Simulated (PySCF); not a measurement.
**Assignment exercise: C7H14CuNOS**

Bonds: Cu1-O2, Cu1-N8, Cu1-S17, O2-C3, C3-C4, C3-C5, C5-C6, C6-C7, C6-N8, S17-C18, S17-C19. C4 carries H9, H10, H11; C5 carries H12; C7 carries H13, H14, H15; N8 carries H16; C18 carries H20, H21, H22; C19 carries H23, H24, H25.

[PySCF 2.14.0 with density-fitted response routines: structure optimised with PBE0-D3(BJ)/def2-SVP; shieldings: GIAO B3LYP/pcSseg-1 (pcSseg-2 on Cu); no solvent model; averaged over atoms made equivalent by symmetry, fast rotation or ring inversion; one computed conformer; no relativistic terms]

Scale: ¹³C (σ = 179.24 ppm), ¹H (σ = 31.38 ppm) against TMS (reference shieldings calculated alike).

(1) Assign these signals to the numbered atoms. ¹³C{¹H} NMR (computed): δ 191.3 (C), 174.8 (C), 98.9 (CH), 30.1 (CH3), 29.0 (CH3), 25.8 (CH3).

(2) Assign these signals to the numbered atoms. ¹H NMR (400 MHz, computed): δ 5.86 (br s, 1H), 4.77 (s, 1H), 2.50 (s, 6H), 1.83 (s, 3H), 1.77 (s, 3H).

Answers

(1) 
191.3 → C3, carbon bonded to 2 C, O
174.8 → C6, carbon bonded to 2 C, N
98.9 → C5, carbon bonded to 2 C, H
30.1 → C4, carbon bonded to C, 3 H
29.0 → C7, carbon bonded to C, 3 H
25.8 → C18/C19, carbon bonded to S, 3 H

C4 and C7 lie closer than the usual error of such a calculation, so a measured spectrum could show them in the other order.

(2) 
5.86 → H16, hydrogen on a nitrogen bonded to C, Cu
4.77 → H12, hydrogen on a carbon bonded to 2 C
2.50 → H20/H21/H22/H23/H24/H25, hydrogen on a carbon bonded to S
1.83 → H9/H10/H11, hydrogen on a carbon bonded to C
1.77 → H13/H14/H15, hydrogen on a carbon bonded to C

H9/H10/H11 and H13/H14/H15 lie closer than the usual error of such a calculation, so a measured spectrum could show them in the other order.

OH and NH positions are those of a molecule without intermolecular hydrogen bonds; in solution they move with solvent, concentration and temperature, and exchange usually removes their couplings. Shifts are as computed, not scaled to solution data. Of 1211 compounds with measured shifts, 218 miss one by over three times the rms of a fit or turn the order of signals round; such compounds aren't used in these exercises. The averaged H atoms aren't alike in the static structure (σ from 28 to 29 ppm); the average presumes fast exchange among these sites. No couplings were computed; multiplicities are counted from neighbouring protons, with m where these are inequivalent, close in shift, in a saturated or five-membered ring or joined by F or P, and br s for small geminal =CH2 splittings.

The B3LYP/pcSseg-1 Cu:pcSseg-2 NMR shielding run behind this (25 atoms in its input) needed 38 s on 2 threads of AMD EPYC 9R45, with a peak memory of 2.5 GiB. The host was shared with other jobs, which can slow a run.
